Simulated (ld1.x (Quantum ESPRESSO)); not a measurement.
**polonium (Po): PAW pseudisation with PBEsol, scalar-relativistic reference atom.**

polonium (Po), PAW, made with ld1.x (Quantum ESPRESSO) 7.5 (PBEsol, scalar-relativistic). Core [Xe] 4f14, reference 5d10 6s1 6p5. Waves: 6s (bound): rcut 1.35, rcutus 1.70 bohr; 6s channel at 0.45 Ry: rcut 1.35, rcutus 1.70 bohr; 6p (bound): rcut 1.55, rcutus 1.75 bohr; 6p channel at 0.75 Ry: rcut 1.55, rcutus 1.75 bohr; 5d (bound): rcut 1.20, rcutus 1.65 bohr; 5d channel at -0.05 Ry: rcut 1.20, rcutus 1.65 bohr. Local part: all-electron potential smoothed inside 1.55 bohr (lloc = -2). Core correction: a·sin(br)/r model core inside 1.50 bohr. Augmentation charge: BESSEL, radius 1.00 bohr.

Does the generator finish with these settings?

No. ld1.x (Quantum ESPRESSO) 7.5 stopped with "run_pseudo: Errors in PS-KS equation": the pseudo-atom solver did not find the valence states with the expected number of nodes, which is the usual sign of a ghost state. Before that it printed "Warning: n=1, l=0 expected 0 nodes, found 1".

The calculation behind this lasted 0.67 s of wall time on one thread (processor not recorded).
